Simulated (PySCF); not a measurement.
C6H4F3O (doublet state).
Structure used (GFN2-xTB), in Å, numbered top down from 1:
```
atom  x, y, z in Å
F1    -1.774    1.157   -1.218
C2    -1.882    0.543   -0.034
F3    -1.504    1.431    0.897
F4    -3.192    0.321    0.165
C5    -1.078   -0.747    0.033
C6     0.365   -0.482   -0.222
C7     1.106   -0.727   -1.331
O8     2.360   -0.343   -1.224
C9     2.488    0.205    0.005
C10    1.299    0.149    0.665
H11   -1.483   -1.429   -0.716
H12   -1.227   -1.171    1.029
H13    3.450    0.589    0.279
H14    1.072    0.505    1.648
```

The geometry is computed with GFN2-xTB (gas phase). This method treats the open shell by occupation alone, without spin polarisation.

Masses are those of the commonest isotopes; rigid-rotor values at the optimised geometry. The values belong to one conformer with, in the numbering `[F:1][C:2]([F:3])([F:4])[CH2:5][c:6]1[c:7][o:8][cH:9][cH:10]1`, C2–C5–C6–C7 -104°.

Problem. What are A, B and C (MHz)?

Solution. Ia = 149.01, Ib = 632.83, Ic = 669.64 u·Å²; 505379 MHz·u·Å²/I gives A = 3392, B = 798.6, C = 754.7 MHz.

Problem. What kind of rotor is it?

Solution. A near-prolate asymmetric top: κ = (2 × 798.6 − 3392 − 754.7)/(3392 − 754.7) = -0.97.

Problem. Is it planar, by Δ = Ic − Ia − Ib?

Solution. Not planar: Δ = Ic − Ia − Ib = -112.19 u·Å². For a rigid frame Δ = −2 Σ m c², so Σ m c² = 56.09 u·Å² lies off the ab plane: 6.10 from hydrogen and 50.00 from heavier atoms. The atom farthest from that plane is 1.91 Å away.

Problem. Estimate the classical rotational partition function at 50 K, 200 K and 298.15 K.

Solution. Point group C1, symmetry number σ = 1; q = (√π/σ)·√((kT/h)³/(ABC)), k/h = 20836.6 MHz/K: 41700 at 50 K, 334000 at 200 K, 607000 at 298.15 K.

For this open shell read J as N, the rotation without spin; fine and hyperfine splittings come on top. Stationary, but not proved a minimum. Constants of a rigid frame at the computed geometry: no zero-point averaging, no centrifugal distortion.

The calculation behind this (14 atoms in its input) took 65 s on one thread (processor not recorded).
